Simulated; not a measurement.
`N[SiH2]C(=O)[SeH]` and `O=C[SeH]` differ in one atom or group.

PBE0-D4/def2-TZVP geometries, multiplicity 1. Each molecule was computed in one conformer, which needn't be the lowest.

Scalar relativity is left out up to krypton.

```json
{"property": "HOMO energy (PBE/def2-TZVPP) / eV", "`N[SiH2]C(=O)[SeH]`": "-5.56"}
{"property": "HOMO–LUMO gap (ωB97M-V/def2-TZVPP) / eV", "`N[SiH2]C(=O)[SeH]`": "9.82"}
{"property": "LUMO energy (PBE/def2-TZVPP) / eV", "`N[SiH2]C(=O)[SeH]`": "-2.30"}
{"property": "HOMO energy (B3LYP/def2-TZVPP) / eV", "`N[SiH2]C(=O)[SeH]`": "-6.62"}
{"property": "HOMO energy (ωB97M-V/def2-TZVPP) / eV", "`N[SiH2]C(=O)[SeH]`": "-8.93"}
{"property": "HOMO energy (PBE0/def2-TZVPP) / eV", "`N[SiH2]C(=O)[SeH]`": "-6.82"}
```

Task: What does the change do to each property? (Estimate.)

Result: the program gave:
| property | `O=C[SeH]` | shift |
| --- | --- | --- |
| HOMO energy (PBE/def2-TZVPP) / eV | -6.42 | -0.86 |
| HOMO–LUMO gap (ωB97M-V/def2-TZVPP) / eV | 10.91 | 1.09 |
| LUMO energy (PBE/def2-TZVPP) / eV | -2.20 | 0.10 |
| HOMO energy (B3LYP/def2-TZVPP) / eV | -7.43 | -0.81 |
| HOMO energy (ωB97M-V/def2-TZVPP) / eV | -9.77 | -0.84 |
| HOMO energy (PBE0/def2-TZVPP) / eV | -7.65 | -0.83 |

With PBE0 the HOMO falls by 0.83 eV and the LUMO rises by 0.19 eV, so the gap widens by about 1.02 eV. PBE moves the HOMO by -0.86 eV and ωB97M-V by -0.84 eV.

B3LYP here is the variant with VWN-RPA as its local correlation; programs differ in this.

Spin–orbit coupling is left out; it splits and shifts lone-pair levels of the heavy atoms by tenths of an eV.

Positive LUMOs are unbound, so they and the gaps depend on the basis.

Wall-clock times of runs on species here (5 to 10 atoms): PBE0-D4/def2-TZVPP single point (2 runs), 2.7 to 2.9 s each on 2 to 4 threads; B97M-V/def2-TZVPP single point, 10 s on 2 threads; wB97M-V/def2-TZVPP single point (2 runs), 8.5 to 12 s each on 2 to 4 threads; PBE0-D4/def2-TZVP relaxation (2 runs), 23 to 65 s each on 2 to 4 threads; PBE0-D4/def2-TZVP vibrational analysis, 69 s on 2 threads. They ran on Arm Neoverse N1 or Intel Xeon Platinum 8488C. The hosts were shared with other jobs. The program was a development build.
